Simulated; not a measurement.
Input for Ga(H)3(SH2) (GaH5S), SMILES S.[GaH3] (of its parts, which are bonded in the computed structure), neutral, multiplicity 1, B3LYP-D3(BJ)/def2-TZVP.

Input:
```yaml
crystal:
  periodic: [false, false, false]
  atoms:
    - {symbol: Ga, position_ang: [-0.69288405, -0.50589800, 0.09300154]}
    - {symbol: H, position_ang: [-0.21148793, -1.39565867, 1.25650179]}
    - {symbol: H, position_ang: [-1.79197531, 0.54525022, 0.33863661]}
    - {symbol: H, position_ang: [-0.54321795, -1.06928965, -1.34883376]}
    - {symbol: S, position_ang: [1.31032535, 1.01292628, -0.08076701]}
    - {symbol: H, position_ang: [2.07709013, 0.01142670, -0.51694935]}
    - {symbol: H, position_ang: [0.98379116, 1.38428901, -1.32013087]}
basis:
  gaussian:
    orbitals: def2-TZVP
hamiltonian:
  xc: b3lyp
  dispersion: d3bj
relax: {f_tol: 0.002, max_steps: 200}
```

Log of the run:

```
WARN dft: RAYON_NUM_THREADS=1 ignored (pool sized by the plan → 1); use --threads N
Functional definition: B3LYP
integrals: 0.04 GiB planned
894 factors; their error is unknown
mean field: 0.39 GiB planned
mean field evaluation 1: about -63295.4941 eV, gradient 2.7e1 eV
mean field evaluation 2: about -63295.9407 eV, gradient 3.0e1 eV
mean field evaluation 4: about -63296.6314 eV, gradient 6.4e-1 eV
mean field evaluation 8: about -63296.7963 eV, gradient 1.2e-1 eV
mean field -63296.79627987 eV, -2326.1143591756 hartree, gradient 5.7e-5 eV, S^2 0.000000; 0 other end points of the search recorded, 0 dependent functions left out
the calculation of the forces begins
reference -63296.79653642 eV, -2326.1143686038 hartree; 26, 26 occupied and 89, 89 virtual orbitals, 894 factors
relax step   1: F+E_penalty+E_count = -63297.01299130 eV  Δ(F+E_penalty+E_count) = +0.000e0 eV  max|allowed force component| = 4.018e-1 eV/Å  Δτ_max = 0.0000 Å  (24 SCF iters, accepted)
these checks for a lower state are left out or cut short: starts, cluster_reference, orbital_swaps, neighbouring_geometries, increment
integrals: 0.04 GiB planned
894 factors; their error is unknown
mean field: 0.39 GiB planned
mean field evaluation 16: about -63296.4597 eV, gradient 8.7e0 eV
mean field -63296.84254125 eV, -2326.1160592499 hartree, gradient 1.4e-5 eV, S^2 0.000000; 0 other end points of the search recorded, 0 dependent functions left out
the calculation of the forces begins
reference -63296.84279610 eV, -2326.1160686157 hartree; 26, 26 occupied and 89, 89 virtual orbitals, 894 factors
relax step   2: F+E_penalty+E_count = -63297.05205353 eV  Δ(F+E_penalty+E_count) = -3.906e-2 eV  max|allowed force component| = 5.857e-1 eV/Å  Δτ_max = 0.1947 Å  (27 SCF iters, accepted)
these checks for a lower state are left out or cut short: starts, cluster_reference, orbital_swaps, neighbouring_geometries, increment
integrals: 0.04 GiB planned
894 factors; their error is unknown
mean field: 0.39 GiB planned
mean field -63296.86898640 eV, -2326.1170310913 hartree, gradient 1.0e-5 eV, S^2 0.000000; 0 other end points of the search recorded, 0 dependent functions left out
the calculation of the forces begins
reference -63296.86924334 eV, -2326.1170405337 hartree; 26, 26 occupied and 89, 89 virtual orbitals, 894 factors
relax step   3: F+E_penalty+E_count = -63297.07733391 eV  Δ(F+E_penalty+E_count) = -2.528e-2 eV  max|allowed force component| = 4.340e-1 eV/Å  Δτ_max = 0.1518 Å  (28 SCF iters, accepted)
these checks for a lower state are left out or cut short: starts, cluster_reference, orbital_swaps, neighbouring_geometries, increment
integrals: 0.04 GiB planned
894 factors; their error is unknown
mean field: 0.39 GiB planned
mean field evaluation 32: about -63296.8778 eV, gradient 1.2e-1 eV
mean field -63296.87784054 eV, -2326.1173564751 hartree, gradient 9.0e-6 eV, S^2 0.000000; 0 other end points of the search recorded, 0 dependent functions left out
the calculation of the forces begins
reference -63296.87809745 eV, -2326.1173659165 hartree; 26, 26 occupied and 89, 89 virtual orbitals, 894 factors
relax step   4: F+E_penalty+E_count = -63297.08608069 eV  Δ(F+E_penalty+E_count) = -8.747e-3 eV  max|allowed force component| = 9.209e-2 eV/Å  Δτ_max = 0.0568 Å  (28 SCF iters, accepted)
these checks for a lower state are left out or cut short: starts, cluster_reference, orbital_swaps, neighbouring_geometries, increment
integrals: 0.04 GiB planned
894 factors; their error is unknown
mean field: 0.39 GiB planned
mean field -63296.87885903 eV, -2326.1173939038 hartree, gradient 9.2e-6 eV, S^2 0.000000; 0 other end points of the search recorded, 0 dependent functions left out
the calculation of the forces begins
reference -63296.87911601 eV, -2326.1174033477 hartree; 26, 26 occupied and 89, 89 virtual orbitals, 894 factors
relax step   5: F+E_penalty+E_count = -63297.08705940 eV  Δ(F+E_penalty+E_count) = -9.787e-4 eV  max|allowed force component| = 9.697e-3 eV/Å  Δτ_max = 0.0222 Å  (28 SCF iters, accepted)
these checks for a lower state are left out or cut short: starts, cluster_reference, orbital_swaps, neighbouring_geometries, increment
integrals: 0.04 GiB planned
894 factors; their error is unknown
mean field: 0.39 GiB planned
mean field -63296.87910997 eV, -2326.1174031258 hartree, gradient 9.1e-6 eV, S^2 0.000000; 0 other end points of the search recorded, 0 dependent functions left out
the calculation of the forces begins
reference -63296.87936719 eV, -2326.1174125784 hartree; 26, 26 occupied and 89, 89 virtual orbitals, 894 factors
relax step   6: F+E_penalty+E_count = -63297.08720728 eV  Δ(F+E_penalty+E_count) = -1.479e-4 eV  max|allowed force component| = 3.447e-3 eV/Å  Δτ_max = 0.0124 Å  (28 SCF iters, accepted)
these checks for a lower state are left out or cut short: starts, cluster_reference, orbital_swaps, neighbouring_geometries, increment
integrals: 0.04 GiB planned
894 factors; their error is unknown
mean field: 0.39 GiB planned
mean field -63296.87908834 eV, -2326.1174023310 hartree, gradient 9.1e-6 eV, S^2 0.000000; 0 other end points of the search recorded, 0 dependent functions left out
the calculation of the forces begins
reference -63296.87934562 eV, -2326.1174117857 hartree; 26, 26 occupied and 89, 89 virtual orbitals, 894 factors
relax step   7: F+E_penalty+E_count = -63297.08723461 eV  Δ(F+E_penalty+E_count) = -2.733e-5 eV  max|allowed force component| = 9.177e-4 eV/Å  Δτ_max = 0.0076 Å  (28 SCF iters, accepted)
these checks for a lower state are left out or cut short: starts, cluster_reference, orbital_swaps, neighbouring_geometries, increment
integrals: 0.04 GiB planned
894 factors; their error is unknown
mean field: 0.39 GiB planned
mean field evaluation 64: about -63296.8791 eV, gradient 9.1e-6 eV
mean field -63296.87908549 eV, -2326.1174022261 hartree, gradient 9.1e-6 eV, S^2 0.000000; 0 other end points of the search recorded, 0 dependent functions left out
the calculation of the forces begins
reference -63296.87934282 eV, -2326.1174116829 hartree; 26, 26 occupied and 89, 89 virtual orbitals, 894 factors
relax step   8: F+E_penalty+E_count = -63297.08724682 eV  Δ(F+E_penalty+E_count) = -1.222e-5 eV  max|allowed force component| = 2.538e-3 eV/Å  Δτ_max = 0.0095 Å  (28 SCF iters, accepted)
these checks for a lower state are left out or cut short: starts, cluster_reference, orbital_swaps, neighbouring_geometries, increment
integrals: 0.04 GiB planned
894 factors; their error is unknown
mean field: 0.39 GiB planned
mean field -63296.87909244 eV, -2326.1174024815 hartree, gradient 1.3e-5 eV, S^2 0.000000; 0 other end points of the search recorded, 0 dependent functions left out
the calculation of the forces begins
reference -63296.87934977 eV, -2326.1174119384 hartree; 26, 26 occupied and 89, 89 virtual orbitals, 894 factors
relax step   9: F+E_penalty+E_count = -63297.08724919 eV  Δ(F+E_penalty+E_count) = -2.370e-6 eV  max|allowed force component| = 2.191e-3 eV/Å  Δτ_max = 0.0024 Å  (21 SCF iters, accepted)
these checks for a lower state are left out or cut short: starts, cluster_reference, orbital_swaps, neighbouring_geometries, increment
integrals: 0.04 GiB planned
894 factors; their error is unknown
mean field: 0.39 GiB planned
mean field -63296.87909402 eV, -2326.1174025398 hartree, gradient 1.9e-5 eV, S^2 0.000000; 0 other end points of the search recorded, 0 dependent functions left out
the calculation of the forces begins
reference -63296.87935136 eV, -2326.1174119965 hartree; 26, 26 occupied and 89, 89 virtual orbitals, 894 factors
relax step  10: F+E_penalty+E_count = -63297.08725074 eV  Δ(F+E_penalty+E_count) = -1.545e-6 eV  max|allowed force component| = 1.109e-3 eV/Å  Δτ_max = 0.0030 Å  (21 SCF iters, accepted)
integrals: 0.04 GiB planned
894 factors; their error is unknown
mean field: 0.39 GiB planned
mean field -63296.87909402 eV, -2326.1174025398 hartree, gradient 1.9e-5 eV, S^2 0.000000; 1 other end points of the search recorded, 0 dependent functions left out
the calculation of the forces begins
reference -63296.87935136 eV, -2326.1174119965 hartree; 26, 26 occupied and 89, 89 virtual orbitals, 894 factors
Total energy: -63297.08750807 eV, -2326.1250616147 hartree
Atom 0 at    -0.784755    -0.592633     0.084258 Å, force    -0.000090     0.000204     0.000221 eV/Å
Atom 1 at    -0.238429    -1.406386     1.316525 Å, force    -0.000173     0.000447    -0.000694 eV/Å
Atom 2 at    -1.802710     0.584023     0.325888 Å, force     0.000289    -0.000551    -0.000107 eV/Å
Atom 3 at    -0.664145    -1.215673    -1.358204 Å, force     0.000006     0.000224     0.000533 eV/Å
Atom 4 at     1.343101     0.999470    -0.078057 Å, force     0.000448    -0.000761    -0.001109 eV/Å
Atom 5 at     2.199813     0.093958    -0.580454 Å, force    -0.000149     0.000320     0.000660 eV/Å
Atom 6 at     1.078768     1.520287    -1.288497 Å, force    -0.000331     0.000118     0.000497 eV/Å
Dipole moment:     0.530678     0.287856    -0.260357 e Å
```

Self-consistency was reached.
